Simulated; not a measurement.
Results of a calculation; reference values are marked as such.
Species: Np LXXXVIII. Configuration: [He] 2s2 2p2.

Level of theory: scalar-relativistic Kohn-Sham, LB94 model potential, spin-polarised, spherical densities, finite nucleus; open shells are filled with parallel spins first (spin-orbit coupling, left out, can overturn this in heavy ions); Fermi nuclear charge, rms radius 5.7436 fm (a radial shooting solver on a logarithmic mesh with Libxc functionals).

Energy parts (eV):
| part | energy |
|---|---|
| kinetic | 512116.35 |
| electron-nucleus | -915957.01 |
| Hartree | 12893.98 |
(The LB94 potential has no energy functional, so no total or exchange-correlation energy is given.)

Orbitals (lengths in bohr, moments of r in powers of bohr; <r^-3> diverges for s and p1/2):
1s down: occ. 1; eigenvalue (eV) -130716.8; <r> 0.01339
1s up: occ. 1; eigenvalue (eV) -130700.4; <r> 0.01339
2s up: occ. 1; eigenvalue (eV) -32511.31; <r> 0.05484
2s down: occ. 1; eigenvalue (eV) -32421.18; <r> 0.05488
2p up: occ. 2; eigenvalue (eV) -28779.13; <r^-3> 54010; <r> 0.05069
2p down: occ. 0; eigenvalue (eV) -28694.06; <r^-3> 54100; <r> 0.05071

The highest occupied level is 2p up at -28779 eV. The density falls to 0.001 e/bohr^3 at r = 0.24 bohr. The electron density at the nucleus is 7.246e+06 e/bohr^3 (large components only).

The calculation behind this took 0.14 s (wall time) on one thread (processor not recorded).
